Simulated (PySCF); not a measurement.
The aim was a calculation of HP2, charge +1, singlet, at a GFN2-xTB geometry with BHANDHLYP/def2-TZVP (PySCF).

Input for PySCF:
```python
from pyscf import gto, scf, dft

mol = gto.M(
    atom='''
P    -0.00000000   -0.00000000   -1.02596745
P     0.00000000    0.00000000    0.87502950
H     0.00000000    0.00000000    2.26406917
''',
    basis='def2-tzvp',
    charge=1,
    verbose=4,
)

mf = dft.RKS(mol)
mf.xc = '0.5*HF + 0.5*B88 + LYP'
mf.kernel()
```

Output, abridged:

```
[INPUT] symmetry False subgroup None
[INPUT] Mole.unit = angstrom
[INPUT] Symbol           X                Y                Z      unit          X                Y                Z       unit  Magmom
[INPUT]  1 P      0.000000000000   0.000000000000  -1.025967450000 AA    0.000000000000   0.000000000000  -1.938797493218 Bohr   0.0
[INPUT]  2 P      0.000000000000   0.000000000000   0.875029500000 AA    0.000000000000   0.000000000000   1.653566105915 Bohr   0.0
[INPUT]  3 H      0.000000000000   0.000000000000   2.264069170000 AA    0.000000000000   0.000000000000   4.278470658371 Bohr   0.0

nuclear repulsion = 70.759986926142
number of shells = 30
number of NR pGTOs = 134
number of NR cGTOs = 80
basis = def2-tzvp
ecp = {}

******** <class 'pyscf.dft.rks.RKS'> ********
method = RKS
initial guess = minao
damping factor = 0
level_shift factor = 0
DIIS = <class 'pyscf.scf.diis.CDIIS'>
diis_start_cycle = 1
diis_space = 8
diis_damp = 0
SCF conv_tol = 1e-09
SCF conv_tol_grad = None
SCF max_cycles = 50
direct_scf = True
direct_scf_tol = 1e-13
XC library pyscf.dft.libxc version 7.1.2
    S. Lehtola, C. Steigemann, M. J. T. Oliveira, and M. A. L. Marques,  SoftwareX 7, 1–5 (2018)
XC functionals = 0.5*HF + 0.5*B88 + LYP
Traceback (most recent call last):
  File "input.py", line 16, in <module>
  File "<string>", line 2, in kernel
  File "site-packages/pyscf/scf/hf.py", line 2089, in scf
  File "site-packages/pyscf/dft/rks.py", line 556, in dump_flags
  File "site-packages/pyscf/dft/rks.py", line 367, in dump_flags
  File "site-packages/pyscf/dft/libxc.py", line 301, in xc_reference
  File "site-packages/pyscf/dft/libxc.py", line 1435, in _get_xc
  File "site-packages/pyscf/dft/libxc.py", line 1426, in _get_system_xc
  File "site-packages/pyscf/dft/libxc.py", line 1279, in __init__
  File "site-packages/pyscf/dft/libxc.py", line 686, in parse_xc
  File "site-packages/pyscf/dft/libxc.py", line 637, in parse_token
KeyError: "LibXCFunctional: name 'LYP' not found."
```

Question: Diagnose this run.

Answer: The text has no comma between exchange and correlation. The program stops before any SCF cycle: `KeyError: "LibXCFunctional: name 'LYP' not found."`. Mend: '0.5*HF + 0.5*B88, LYP'.
```diff
 mf = dft.RKS(mol)
-mf.xc = '0.5*HF + 0.5*B88 + LYP'
+mf.xc = 'bhandhlyp'
 mf.kernel()
```
The mended run converges to -682.93728 Eh.
